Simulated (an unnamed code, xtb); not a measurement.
One start relaxed at several levels (xtb for GFN2-xTB, else the unnamed code in def2-TZVP; the unnamed code runs unrestricted): C4H7 (intended: SMILES [CH]=C(C)C), every atom displaced at random, sigma 0.30 A.

```xyz
11

C     -1.7414     0.1401     1.1064
C     -0.3704    -0.4821    -0.1366
C     -0.3504     0.9619    -0.7170
C      0.5031    -0.3681     0.3148
H     -1.7845    -0.8281     1.5473
H     -1.5708     1.4617    -1.0599
H      0.6298     1.7616    -0.6377
H      0.3152     0.5538    -1.7132
H      1.0743    -1.6159     1.0858
H      1.4024    -1.3221    -0.6328
H      1.8926    -0.2630     0.8430
```
Charge 0, spin multiplicity 2.

Bonds are judged by distance (1.2 times the sum of covalent radii, 1.32 for bridging hydrogen, 1.5 where pieces are held stiffly; atoms across a flat four-ring of two O, N, S or halogen bridges, and doubly bridged s-block atoms, are not joined).

The multiplicity alone is fixed; the levels may sit in different spatial states.

```tsv
level	first stationary point	lowering from it (kcal/mol)	final structure	point group	C–C bonds (Å)	C–H bonds (Å)	lowest mode (cm⁻¹)	rough cost (core-s, shared machine)
GFN2-xTB	minimum	0.0	same bonds	Cs	1.294 to 1.523	1.064 to 1.089	108	-
PBE-D3(BJ)	minimum	0.0	same bonds	Cs	1.317 to 1.517	1.087 to 1.102	164	200
```

GFN2-xTB: This xTB method has no spin polarisation; the multiplicity only sets the occupations.
PBE-D3(BJ): At the end point <S²> = 0.76.
